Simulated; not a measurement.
CdI2, singlet, at a GFN2-xTB geometry (such geometries of metal compounds can be far from the true shape) (core potentials on Cd, I).

The input:
Input:
```yaml
crystal:
  periodic: [false, false, false]
  atoms:
    - {symbol: Cd, position_ang: [-0.45271074, 0.22026185, 0.31313575]}
    - {symbol: I, position_ang: [0.02097574, 1.79846839, -1.74306259]}
    - {symbol: I, position_ang: [0.38902644, -1.99795082, 1.45946794]}
basis:
  gaussian:
    orbitals: def2-SVP
hamiltonian:
  xc: {name: SVWN5}
```

Q: What is the computed total energy (SVWN5/def2-SVP)?

A: -762.1280 Eh

Q: What number of basis functions does SVWN5/def2-SVP give?

A: 83
